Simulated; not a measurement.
Calculation: triplet H2B–GeH, SC-NEVPT2@CASSCF(2e,2o)/cc-pVTZ // PBE0-D3(BJ)/def2-TZVP.

Input:
```yaml
crystal:
  periodic: [false, false, false]
  atoms:
    - { symbol: B, position_ang: [-0.783661, -0.096404, -0.037313] }
    - { symbol: Ge, position_ang: [1.15602, -0.544442, 0.0869] }
    - { symbol: H, position_ang: [-1.603504, -0.959162, -0.04092] }
    - { symbol: H, position_ang: [-1.049031, 1.067892, -0.105555] }
    - { symbol: H, position_ang: [2.280175, 0.532117, 0.096889] }
basis:
  gaussian: { orbitals: cc-pVTZ }
correlation:
  method: sc_nevpt2
  active_space: { window: { electrons: 2, orbitals: 2 } }
magnetization:
  spin_polarized: false
  initial_magnetization: 2
```

Output:

```
WARN dft: RAYON_NUM_THREADS=2 ignored (pool sized by the plan → 2); use --threads N
Functional definition: HF
688 factors; integrals over basis functions are off by at most 1.6e-3 eV
mean field evaluation 1: about -57190.5081 eV, gradient 1.4e1 eV
mean field evaluation 2: about -57190.5101 eV, gradient 1.4e1 eV
mean field evaluation 4: about -57191.8709 eV, gradient 2.5e0 eV
mean field evaluation 8: about -57191.9794 eV, gradient 2.3e-1 eV
mean field -57191.98103871 eV, -2101.7665370555 hartree, gradient 1.3e-6 eV, S^2 2.000000; 0 other end points of the search recorded, 0 dependent functions left out
reference -57191.98103871 eV, -2101.7665370555 hartree; 21, 19 occupied and 94, 96 virtual orbitals, 688 factors
state -57191.98103871 eV, -2101.7665370555 hartree
state -57191.98103871 eV, -2101.7665370555 hartree; corrected -57199.14565203 eV, -2102.0298317386 hartree
Total energy: -57199.14565203 eV, -2102.0298317386 hartree
```
